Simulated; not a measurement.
The numbers below are computed, except where a source is named.
Ra3+, configuration [Hg] 6p5. Code: a radial shooting solver on a logarithmic mesh with Libxc functionals. Model: scalar-relativistic Kohn-Sham, r2SCAN, spin-polarised, spherical densities, finite nucleus; open shells are filled with parallel spins first (spin-orbit coupling, left out, can overturn this in heavy ions); meta-GGA in the generalised Kohn-Sham scheme; Fermi nuclear charge, rms radius 5.7211 fm.

Normalised radial functions P(r) = r R(r), r in bohr:

r,5d up,5d down,6p up
0.001859,0.0001,0.0001,0.0046
0.002147,0.0001,0.0001,0.0058
0.0025,0.0002,0.0002,0.0074
0.002887,0.0003,0.0003,0.0093
0.003361,0.0005,0.0005,0.0118
0.003882,0.0007,0.0007,0.0147
0.004519,0.0010,0.0010,0.0186
0.005219,0.0015,0.0015,0.0232
0.006075,0.0023,0.0023,0.0291
0.007016,0.0033,0.0033,0.0359
0.008168,0.0049,0.0049,0.0445
0.009433,0.0071,0.0071,0.0541
0.01098,0.0105,0.0105,0.0659
0.01268,0.0150,0.0150,0.0785
0.01465,0.0214,0.0214,0.0923
0.01705,0.0308,0.0308,0.1077
0.01969,0.0431,0.0432,0.1220
0.02293,0.0608,0.0609,0.1356
0.02648,0.0831,0.0832,0.1450
0.03082,0.1137,0.1139,0.1487
0.0356,0.1503,0.1505,0.1437
0.04144,0.1972,0.1975,0.1263
0.04786,0.2486,0.2489,0.0962
0.05572,0.3073,0.3077,0.0490
0.06434,0.3619,0.3624,-0.0083
0.07491,0.4096,0.4101,-0.0767
0.08651,0.4341,0.4347,-0.1393
0.1007,0.4239,0.4245,-0.1891
0.1163,0.3672,0.3677,-0.2061
0.1354,0.2486,0.2489,-0.1792
0.1564,0.0818,0.0819,-0.1068
0.182,-0.1354,-0.1356,0.0101
0.2102,-0.3489,-0.3493,0.1360
0.2448,-0.5347,-0.5354,0.2468
0.2827,-0.6247,-0.6254,0.2928
0.3264,-0.5928,-0.5936,0.2554
0.38,-0.4116,-0.4121,0.1224
0.4389,-0.1179,-0.1180,-0.0645
0.5109,0.2686,0.2690,-0.2699
0.5901,0.6381,0.6390,-0.4091
0.6869,0.9531,0.9545,-0.4406
0.7933,1.1261,1.1279,-0.3381
0.9236,1.1546,1.1564,-0.1072
1.067,1.0521,1.0534,0.1781
1.242,0.8541,0.8541,0.4797
1.434,0.6348,0.6331,0.7041
1.669,0.4189,0.4152,0.8302
1.928,0.2549,0.2509,0.8336
2.245,0.1336,0.1308,0.7321
2.592,0.0637,0.0623,0.5734
3.018,0.0252,0.0245,0.3882
3.485,0.0089,0.0085,0.2345
4.057,0.0023,0.0022,0.1180
4.686,0.0005,0.0005,0.0524
5.455,0.0001,0.0001,0.0184
6.3,0.0000,0.0000,0.0056

5d up: eigenvalue -95.002 eV, 2 radial nodes at r = 0.166, 0.461 bohr, <r> = 0.994 bohr, 90 % of the charge inside 1.46 bohr. 5d down: eigenvalue -94.856 eV, 2 radial nodes at r = 0.166, 0.461 bohr, <r> = 0.992 bohr, 90 % of the charge inside 1.45 bohr. 6p up: eigenvalue -39.916 eV, 4 radial nodes at r = 0.0631, 0.180, 0.419, 0.977 bohr, <r> = 1.99 bohr, 90 % of the charge inside 2.84 bohr.

The run behind this took 0.26 s (wall time) on one thread of Arm Neoverse V2. The host was shared with other jobs.
